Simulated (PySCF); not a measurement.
Isomers of C2H8BP. Method used: PBE0-D3(BJ)/def2-SVP geometry optimisation, gas phase (PySCF). One conformer each; no zero-point energy, no entropy. No frequencies were run at this level. Point groups hold within 0.08 Å.

Question: Order them by energy at this level, lowest first, and give relative energies in kJ/mol.
A. `[CH3:1][B:2]([CH3:3])[PH2:4]` with C1–B2–P4–H 47° and 148°
B. `[CH2:1]=[CH:2][BH2-:3][PH3+:4]` with C1–C2–B3–P4 -103°

Answer: A (0.0), B (153.6).

```csv
SMILES,E (Eh),E rel (kJ/mol),dipole (D),point group,"A, B, C (MHz)"
CB(C)P,-446.79533,0.0,1.25,–,"7222, 3904, 2655"
C=C[BH2-][PH3+],-446.73682,153.6,4.25,C1,"14106, 2654, 2507"
```

***

These 2 structures share the formula C3H12GaN. The calculation used PBE0-D3(BJ)/def2-SVP geometry optimisation, gas phase (PySCF 2.14.0). One conformer each; no zero-point energy, no entropy. No frequencies were run at this level. Point groups hold within 0.08 Å.

Task: Rank from lowest to highest electronic energy at this level (kcal/mol).
A. `C[N+](C)(C)[GaH3-]`
B. `[CH3][Ga]([CH3])([CH3])<-[NH3]` (Ga(NH3)Me3)

Result: B (0.0), A (28.0).

| SMILES | E (Eh) | E rel (kcal/mol) | dipole (D) | point group | A, B, C (MHz) |
| --- | --- | --- | --- | --- | --- |
| [CH3][Ga]([CH3])([CH3])<-[NH3] | -2100.34197 | 0.0 | 4.67 | near C3v | 2667, 2654, 2542 |
| C[N+](C)(C)[GaH3-] | -2100.29742 | 28.0 | 4.83 | – | 4596, 1874, 1874 |

Time and hardware: 4 timed runs behind this (PBE0-D3(BJ)/def2-SVP geometry optimisation; inputs of 12 to 17 atoms) took 15 to 66 s of wall time each, on one thread of various Arm Neoverse and Intel Xeon processors (where recorded). Some hosts were shared with other jobs.
